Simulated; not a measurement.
Reactions of `C[Si](F)(F)[SnH3]`.

Computed with an electronic-structure code on PBE0-D4/def2-TZVP structures; ΔE is electronic, products minus reactants. CCSD(T)/CBS adds triple-zeta CCSD(T) − MP2 to the extrapolated MP2 energy (def2 sets, frozen cores). This one scheme is used for every species. Double bonds are as drawn, so ΔE can hold a change between cis and trans. Functionals use def2-TZVPP. Elements past krypton have def2 core potentials. For Sn outer-core shells are correlated without core-valence functions, which leaves a few kJ/mol of doubt a bond. One conformer a species, not always the lowest.

| reaction | PBE-D4 (kJ/mol) | ωB97M-V (kJ/mol) | CCSD(T)/CBS(def2) (kJ/mol) |
| --- | --- | --- | --- |
| `C[Si](F)(F)[SnH3]` + `CC(Cl)Cl` → `C[Si](F)(F)Cl` + `C[CH](Cl)[SnH3]` | -113 | -131 | -134 |
| `C[Si](F)(F)[SnH3]` → `F[SiH2][CH](F)[SnH3]` | 311 | 315 | 319 |
| `C[Si](F)(F)[SnH3]` + `N/C=C\F` → `N/C=[CH]/[SnH3]` + `C[Si](F)(F)F` | -188 | -215 | -226 |
| `C[Si](F)(F)[SnH3]` + `N#COC=O` → `C[Si](F)(F)C#N` + `O=C[O][SnH3]` | -165 | -195 | -203 |
| `C[Si](F)(F)[SnH3]` → `C[Si]F` + `[F][SnH3]` | 307 | 303 | 313 |
| `C[Si](F)(F)[SnH3]` + `CCOCF` → `CCO[Si](C)(F)F` + `F[CH2][SnH3]` | -84 | -105 | -108 |
| `C[Si](F)(F)[SnH3]` + `OCF` → `FC[O][SnH3]` + `C[SiH](F)F` | 4 | -11 | -14 |
| `C[Si](F)(F)[SnH3]` → `F[Si]F` + `[CH3][SnH3]` | 187 | 174 | 184 |
| `C[Si](F)(F)[SnH3]` + `N=C=O` → `C[Si](F)(F)N=C=O` + `[SnH4]` | -79 | -101 | -96 |
| `C[Si](F)(F)[SnH3]` + H₂O → `C[Si](O)(F)F` + `[SnH4]` | -93 | -117 | -107 |

Largest T1 diagnostic: 0.018, for `N=C=O`.

Wall times of runs on species here (3 to 15 atoms): PBE-D4/def2-TZVPP single point (26 runs), 0.25 to 4.3 s each on 2 to 4 threads, plus one NVIDIA H100 GPU for one of the runs; PBE0-D4/def2-TZVP vibrational analysis (21 runs), 0.8 s to 3.6 min each on 2 to 4 threads. They ran on various AMD EPYC, Arm Neoverse and Intel Xeon processors (where recorded). Some hosts and some GPUs were shared, and the program was a development build.
